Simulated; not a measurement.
HO₂, doublet, geometry from GFN2-xTB; HF/def2-SVP.

A correct input:

Here is a job for the program.
Input:
```yaml
crystal:
  periodic: [false, false, false]
  atoms:
    - {symbol: O, position_ang: [0.06734955, 0.70545160, -0.04079075]}
    - {symbol: O, position_ang: [0.02832837, -0.59600105, -0.02035813]}
    - {symbol: H, position_ang: [-0.76542330, -0.87560443, 0.48919096]}
basis:
  gaussian:
    orbitals: def2-SVP
hamiltonian:
  xc: hf
magnetization: {spin_polarized: true, initial_magnetization: 1}
```

It converges to -150.05102 Eh.

Edit:
```diff
   xc: hf
-magnetization: {spin_polarized: true, initial_magnetization: 1}
+magnetization: {spin_polarized: true, initial_magnetization: 3}
```

Predict the outcome of the edited job.

3 unpaired electrons were typed, another state of the same parity. The run ends without an error, but with the wrong result: -149.80919 Eh against -150.05102 Eh for the correct input (151.8 kcal/mol). Signs: <S^2> 3.78 in place of 0.76.

Edit:
```diff
 magnetization: {spin_polarized: true, initial_magnetization: 1}
+kpoints:
+  mp_grid: {grid: [1, 1, 1]}
```

What does the program do after this edit?

A plane-wave key was typed in a Gaussian-basis run. The program stops before any SCF cycle: `Error: invalid value for 'basis.gaussian': such a run doesn't read kpoints; remove what it names`.

Edit:
Input:
```diff
   gaussian:
-    orbitals: def2-SVP
+  orbitals: def2-SVP
 hamiltonian:
```

Predict the outcome of the edited job.

The block under gaussian lost its indent. The program stops before any SCF cycle: `Error: YAML parse error: error: line 8 column 11: 'gaussian:' is empty; name the basis at 'orbitals', or remove the key`.

Edit:
```diff
 magnetization: {spin_polarized: true, initial_magnetization: 1}
+accuracy: tight
```

What does the program do after this edit?

accuracy has a value that isn't offered. The program stops before any SCF cycle: `Error: YAML parse error: error: line 13 column 1: unknown variant 'tight', expected one of low, medium, high`.
